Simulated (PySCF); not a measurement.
Orbital gap (eV) of eight silicon and germanium compounds: PBE beside PBE0, computed with PySCF for isolated molecules in the bases named; differences from unrounded values. The eight are the first of their class met in an unordered collection, after screening for sound electronic states; none was chosen by its value. Each molecule has one DFT geometry for both levels.

```
molecule                                                 basis  PBE0   PBE  difference
---------------------------------------------------  ---------  ----  ----  ----------
C₂H₉FSi₃, SMILES C1[SiH2]C[Si@@H]([SiH2]1)F          def2-TZVP  7.11     …           …
C2H11NSi3, SMILES C(C)[Si@@H]1[SiH2][SiH2]N1         def2-TZVP  6.61     …           …
C3H11NOSi, SMILES O(C(C)C)[SiH2]N                    def2-TZVP  8.13  5.84       -2.28
CH₅FN₂Si₂, SMILES F[Si@@H]1C=N[SiH2]N1               def2-TZVP  5.47  3.06       -2.41
C3H8Si, SMILES C[SiH2]C=C                            def2-TZVP  7.39  5.27       -2.12
Si(Cl)3(SeH) (Cl₃HSeSi), SMILES Cl[Si]([SeH])(Cl)Cl  def2-TZVP  6.74  4.63       -2.11
C2H8ClNSi, SMILES C[C@@H]([SiH2]Cl)N                 def2-TZVP  7.27  4.92       -2.35
BrCl₂H₂NSi, SMILES [Si](N)(Br)(Cl)Cl                 def2-TZVP  7.74     …           …
```

Fill in the missing entries. (Estimate from the structure and the level; the computed values follow.)


- C2H11NSi3, SMILES C(C)[Si@@H]1[SiH2][SiH2]N1, PBE: 4.76
- C2H11NSi3, SMILES C(C)[Si@@H]1[SiH2][SiH2]N1, difference: -1.85
- C₂H₉FSi₃, SMILES C1[SiH2]C[Si@@H]([SiH2]1)F, PBE: 5.10
- C₂H₉FSi₃, SMILES C1[SiH2]C[Si@@H]([SiH2]1)F, difference: -2.00
- BrCl₂H₂NSi, SMILES [Si](N)(Br)(Cl)Cl, PBE: 5.36
- BrCl₂H₂NSi, SMILES [Si](N)(Br)(Cl)Cl, difference: -2.38

PBE lies below PBE0 in 8 and above it in 0 of the eight; the mean signed difference is -2.19 and the largest -2.41 eV.
